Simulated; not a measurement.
Gas-phase electronic energies from the program, PBE0-D4/def2-TZVP geometries. CCSD(T)/CBS adds triple-zeta CCSD(T) − MP2 to the extrapolated MP2 energy (def2 sets, frozen cores). Functionals use def2-TZVPP. For Ga outer-core shells are correlated without core-valence functions, which leaves a few kJ/mol of doubt a bond. Scalar relativity is left out up to krypton. Each species was taken in one conformer, which may not be the lowest.

Reaction (redistribution): `CC[N](C)[GaH][Cl]` + `[AlH2][CH2][SiH3]` → `[SiH3][CH2][GaH][Cl]` + `CC[N](C)[AlH2]`

```tsv
level	ΔE (kJ/mol)
PBE	-37.5
r2SCAN	-37.9
```

Task: What does CCSD(T)/CBS give? (An estimate is asked.)

Result: The calculation gave: -35.9 kJ/mol. The listed levels differ from it by -1.6, -2.0 kJ/mol.

Largest T1 diagnostic among the species: 0.013.

CCSD(T)/CBS has its own doubt, a few kJ/mol and more with outer-core shells, so smaller differences from it don't rank the levels.

Wall times of runs on species here: PBE0-D4/def2-TZVP vibrational analysis (3 runs), 61 s to 3 min each. They ran on 2 to 4 threads of Intel Xeon 6975P-C or Intel Xeon Platinum 8581C (where recorded). Some shared hosts; development build.
